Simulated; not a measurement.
All-electron atom: Ta LXII in [Ne] 3s2 (the NIST ground configuration).

All-electron calculation, scalar-relativistic Kohn-Sham, SCAN, spin-unpolarised, spherical densities, finite nucleus; meta-GGA in the generalised Kohn-Sham scheme; Fermi nuclear charge, rms radius 5.3507 fm. Program: a radial shooting solver on a logarithmic mesh with Libxc functionals.

Energy parts (eV):
part                      energy
total                 -305702.81
kinetic                345146.17
electron-nucleus      -672196.72
Hartree                 25240.25
exchange-correlation    -3892.51

Orbitals (lengths in bohr, moments of r in powers of bohr; r(90%) holds 90 % of the orbital's charge):
1s: occ. 2; eigenvalue (eV) -72562.37; r(90%) 0.0339
2s: occ. 2; eigenvalue (eV) -16463.37; r(90%) 0.120
2p: occ. 6; eigenvalue (eV) -15066.87; r(90%) 0.113
3s: occ. 2; eigenvalue (eV) -6739.385; r(90%) 0.271

The highest occupied level is 3s at -6739.4 eV. The density falls to 0.001 e/bohr^3 at r = 0.53 bohr.

The run behind this took 0.1 s (wall time) on one thread (processor not recorded).
